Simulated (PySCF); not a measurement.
H2S, charge +1, doublet, geometry from GFN2-xTB (a state made from the parent by changing its charge; the spin is typed, not shown lowest).

The PySCF input:
```python
from pyscf import gto, scf, dft
import numpy

mol = gto.M(
    atom='''
S    -0.00036152   -0.00213359    0.10390253
H    -0.03847239    1.00861520   -0.81100328
H     0.04425671   -0.97447779   -0.85143727
''',
    basis='aug-cc-pvtz',
    charge=1,
    spin=1,
    verbose=4,
)
print('smallest overlap eigenvalue', numpy.linalg.eigvalsh(mol.intor('int1e_ovlp'))[0])

mf = dft.UKS(mol)
mf.xc = 'lda,vwn'
mf = mf.density_fit(auxbasis='def2-universal-jkfit')
mf.kernel()
mf.analyze()
```

Give the number of basis functions at the level DF-SVWN5/aug-cc-pVTZ (PySCF).

96

Estimate the HOMO energy that DF-SVWN5/aug-cc-pVTZ returns for this input.

-16.57 eV

Estimate the nuclear repulsion energy that DF-SVWN5/aug-cc-pVTZ returns for this input.

12.6825 Eh

What total energy does DF-SVWN5/aug-cc-pVTZ give?

-397.6280 Eh

These values belong to the state on which the SCF converged, which isn't shown to be the lowest.
